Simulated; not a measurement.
Consider the formal exchange of groups at the Sb–Al bond: `[F][AlH][SbH2]` + `CC(N)F` → `C[CH](N)[SbH2]` + `[F][AlH][F]`.

Gas-phase electronic energies from the program, PBE0-D4/def2-TZVP geometries. CBS: MP2 limit from def2 TZ/QZ plus the TZ coupled-cluster correction, frozen cores. This one scheme is used for every species. DFT in def2-TZVPP. B3LYP here is the variant with VWN-RPA as its local correlation; programs differ in this. def2 core potentials past Kr. For Sb outer-core shells are correlated without core-valence functions, which leaves a few kJ/mol of doubt a bond. Each species was taken in one conformer, which may not be the lowest.

`[F][AlH][SbH2]`:

Cartesian coordinates in Å:
```
F -0.407 1.067 2.049
Al 0.297 0.879 0.565
Sb -1.012 -0.617 -1.167
H 1.646 1.668 0.322
H 0.497 -1.141 -1.778
H -1.020 -1.856 0.010
```

`CC(N)F`:

Z-matrix (Å, degrees):
```
C
C 1 1.506
H 1 1.093 2 110.0
H 1 1.090 2 110.1 3 -119.9
H 1 1.090 2 110.3 3 119.5
N 2 1.409 1 112.2 3 57.8
F 2 1.415 1 107.3 3 -65.5
H 2 1.094 1 111.6 3 -179.6
H 6 1.011 2 112.2 1 -179.3
H 6 1.012 2 111.8 1 -56.1
```

`C[CH](N)[SbH2]`:

Z-matrix (Å, degrees):
```
C
C 1 1.513
H 1 1.091 2 111.4
H 1 1.095 2 109.8 3 -120.7
H 1 1.094 2 111.1 3 119.9
N 2 1.446 1 110.3 3 176.2
Sb 2 2.221 1 112.4 3 -58.0
H 2 1.093 1 109.5 3 57.7
H 6 1.013 2 111.4 1 61.7
H 6 1.012 2 112.5 1 -176.9
H 7 1.713 2 91.5 1 -52.1
H 7 1.713 2 96.8 1 39.6
```

`[F][AlH][F]`:

Z-matrix (Å, degrees):
```
Al
F 1 1.639
F 1 1.639 2 118.0
H 1 1.559 2 121.0 3 180.0
```

```csv
level,ΔE (kcal/mol),difference from CCSD(T)/CBS
PBE-D4,-25.2,5.4
r2SCAN-D4,-26.8,3.8
PBE0-D4,-24.7,5.9
B3LYP-D4,-28.3,2.3
ωB97X-V,-25.8,4.8
ωB97M-V,-26.9,3.7
B2PLYP,-28.6,2.0
PBE,-23.9,6.7
r2SCAN,-26.5,4.1
PBE0,-23.6,7.0
B3LYP,-26.0,4.6
HF/def2-TZVPP,-23.8,6.8
MP2/def2-TZVPP,-33.2,-2.6
SCS-MP2/def2-TZVPP,-32.1,-1.5
CCSD/def2-TZVPP,-29.3,1.3
CCSD(T)/def2-TZVPP,-30.0,0.6
HF/def2-QZVPP,-24.9,5.7
MP2/def2-QZVPP,-33.9,-3.3
SCS-MP2/def2-QZVPP,-32.9,-2.3
HF/CBS(def2),-25.0,5.6
MP2/CBS(def2),-33.8,-3.2
CCSD/CBS(def2),-30.0,0.6
CCSD(T)/CBS,-30.6,0
```

Largest T1 diagnostic among the species: 0.014.

The D4 term adds −2.2 kcal/mol with B3LYP and −1.2 kcal/mol with PBE0; it sums over pairs of atoms, weighted by their polarisabilities, and B3LYP, whose exchange is more repulsive, gets the larger term. In def2-TZVPP, CCSD(T) changes the Hartree–Fock value by −6.2 kcal/mol (the triples alone add −0.6 kcal/mol) and MP2 changes it by −9.3 kcal/mol.

CCSD(T)/CBS has its own doubt, a few kJ/mol and more with outer-core shells, so smaller differences from it don't rank the levels.

Wall times of runs on species here (4 to 12 atoms): PBE-D4/def2-TZVPP single point (4 runs), 1.5 to 3.2 s each on 2 to 4 threads; B3LYP-D4/def2-TZVPP single point (4 runs), 2 to 5 s each on 2 to 4 threads; B97M-V/def2-TZVPP single point (3 runs), 3.1 to 11 s each on 2 threads; wB97M-V/def2-TZVPP single point (4 runs), 5.5 to 13 s each on 2 to 4 threads; MP2/def2-QZVPP single point (3 runs), 15 to 26 s each on 2 to 4 threads; PBE0-D4/def2-TZVP vibrational analysis (3 runs), 21 s to 1.9 min each on 2 threads. They ran on various Arm Neoverse and Intel Xeon processors (where recorded). Some hosts were shared, so the times are rough. The program was a development build.
